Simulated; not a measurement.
Question: Predict a relaxed structure of [Co(tn)2]2+ (C6H20CoN4²⁺), charge 2, quartet, at PBE-D4/def2-SVP.

Answer: 
```xyz
31

Co    0.235    0.270    0.128
N     0.857   -1.605   -0.410
C     0.616   -2.615    0.678
C     1.283   -2.235    1.999
C     0.688   -1.042    2.747
N     0.937    0.266    2.051
H     0.421   -1.948   -1.282
H     1.870   -1.602   -0.624
H    -0.483   -2.713    0.806
H     0.986   -3.606    0.344
H     1.204   -3.115    2.671
H     2.379   -2.094    1.853
H     1.111   -0.996    3.773
H    -0.410   -1.158    2.862
H     1.957    0.447    2.060
H     0.546    1.028    2.631
N    -1.781    0.562   -0.084
C    -2.161    0.856   -1.508
C    -1.426    2.068   -2.081
C     0.070    1.900   -2.340
N     0.874    1.797   -1.074
H    -2.349   -0.234    0.252
H    -2.095    1.355    0.502
H    -1.946   -0.054   -2.108
H    -3.257    1.022   -1.566
H    -1.902    2.309   -3.054
H    -1.612    2.967   -1.449
H     0.443    2.756   -2.941
H     0.266    0.984   -2.937
H     0.804    2.701   -0.574
H     1.875    1.731   -1.324
```
Point group C2 (tolerance 0.1 Å). The metal has 4 neighbours: N 2.05 Å, N 2.05 Å, N 2.05 Å, N 2.05 Å. This is one stationary point.

Timing: the PBE-D4/def2-SVP relaxation behind this (31 atoms in its input) needed 33 s of wall time on one NVIDIA H100 GPU, with 2 threads of AMD EPYC 7R13. Launch command: `dft run in.yaml --threads 2 --pin off --events-out ev --progress --plain --max-ram 32768MiB --backend cuda --devices 0, --max-vram 18GiB`. The host and GPU were shared, and the program was a development build.
